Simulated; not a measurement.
Reactions of `C[Si](O)(F)S`.

Isolated molecules relaxed with PBE0-D4/def2-TZVP; ΔE leaves out vibrations. CBS: MP2 limit from def2 TZ/QZ plus the TZ coupled-cluster correction, frozen cores. This one scheme is used for every species. Functionals use def2-TZVPP. No spin–orbit coupling; open shells (•) take unrestricted orbitals. For Ga, Se outer-core shells are correlated without core-valence functions, which leaves a few kJ/mol of doubt a bond. Scalar relativity is left out up to krypton. Each species was taken in one conformer, which may not be the lowest.

```
                                                                      reaction  MP2/CBS(def2) (eV)  r2SCAN-D4 (eV)  ωB97M-V (eV)  CCSD(T)/CBS(def2) (eV)
                         `C[Si](O)(F)S` + `N=COCN` → `C[Si](N)(O)S` + `N=COCF`                1.09            1.03          1.02                    1.05
                                     `C[Si](O)(F)S` → fluoromethane + `O[Si]S`                4.41            4.26          4.05                    4.17
                                             `C[Si](O)(F)S` → CH₃OH + `F[Si]S`                4.06            3.94          3.72                    3.83
             `C[Si](O)(F)S` + `[SiH3]C=[Se]` → `C[Si](F)([SiH3])S` + `OC=[Se]`                1.62            1.26          1.45                    1.54
                     `C[Si](O)(F)S` + `BN[SiH3]` → `BN[Si](C)(O)F` + `[SiH3]S`               -0.17           -0.19         -0.19                   -0.19
`C[Si](O)(F)S` + `[NH2][Ga]([F])[Cl]` → `C[Si](O)(F)Cl` + `[NH2][Ga]([F])[SH]`               -0.29           -0.28         -0.27                   -0.28
                                   `C[Si](O)(F)S` + H₂O → `O[Si](O)(F)S` + CH₄               -1.12           -1.18         -1.15                   -1.12
                              `C[Si](O)(F)S` + `BOCO` → `C[SiH](F)S` + `OBOCO`               -0.20           -0.26         -0.24                   -0.21
                                       `C[Si](O)(F)S` → `[SH]`• + `C[Si](O)F`•                4.43            4.08          4.32                    4.27
                                   `C[Si](O)(F)S` + H–F → `C[Si](O)(F)F` + H₂S               -0.99           -1.08         -1.08                   -1.05
```

Largest T1 diagnostic: 0.017, for `OC=[Se]`.

Wall times of runs on species here (2 to 13 atoms): PBE0-D4/def2-TZVPP single point (28 runs), 0.15 to 4.5 s each on 2 to 4 threads, plus one NVIDIA H100 GPU for one of the runs; B97M-V/def2-TZVPP single point (23 runs), 0.45 to 11 s each on 2 to 4 threads; PBE0-D4/def2-TZVP relaxation (28 runs), 0.6 to 63 s each on 2 to 4 threads, plus one NVIDIA H100 GPU for one of the runs; PBE0-D4/def2-TZVP vibrational analysis (23 runs), 0.8 s to 2.4 min each on 2 to 4 threads. They ran on various AMD EPYC, Arm Neoverse and Intel Xeon processors (where recorded). Some hosts and some GPUs were shared, and the program was a development build.
